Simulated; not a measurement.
Neutral francium inside a hard spherical wall (all orbitals vanish at R), configuration held at [Rn] 7s1 and not refilled when levels cross. All-electron calculation, scalar-relativistic Kohn-Sham, LDA (Slater exchange, VWN5 correlation), spin-polarised, spherical densities, point nucleus; open shells are filled with parallel spins first (spin-orbit coupling, left out, can overturn this in heavy ions). Program: a radial shooting solver on a logarithmic mesh with Libxc functionals. Eigenvalues in eV for spin up, with the zero of energy where the potential of the charges vanishes at infinity; a dash marks a level that is unbound or too diffuse for the functional's potential to be trusted. A positive occupied level is held by the wall or, in an anion where self-interaction has pushed it up, behind a barrier. The pressure on the wall is -dE/dV.

R (bohr)	E (hartree)	kinetic (hartree)	e(5d)	e(6s)	e(6p)	e(7s)	e(7p, empty)	e(6d, empty)	pressure (GPa)
free	-24246.1351	27931.053	-57.671	-28.674	-12.342	-2.499	-0.742	-0.428	0
15	-24246.1350	27931.054	-57.655	-28.659	-12.327	-2.487	-0.662	-0.382	0.00105
8	-24246.1090	27931.194	-56.883	-27.913	-11.633	-1.395	1.878	0.841	0.711
7	-24246.0791	27931.330	-56.411	-27.476	-11.237	-0.389	3.789	1.643	2.12
6	-24246.0056	27931.661	-55.519	-26.688	-10.518	1.764	7.504	3.134	7.52
5	-24245.7919	27932.637	-53.479	-24.983	-8.873	6.947	15.514	6.334	34.3
4	-24245.0148	27936.040	-48.222	-20.723	-4.203	21.384	35.299	14.530	214
3	-24241.3532	27950.379	-34.264	-7.741	12.255	69.192	94.100	40.767	2010
2.5	-24234.7802	27974.400	-18.860	10.953	36.837	133.68	169.03	76.710	7900
2	-24214.8010	28043.739	13.838	62.286	102.45	284.06	337.38	162.84	40800

Time and hardware: 10 timed runs behind this needed 0.29 to 0.34 s of wall time each (median 0.31 s), on one thread (processor not recorded).
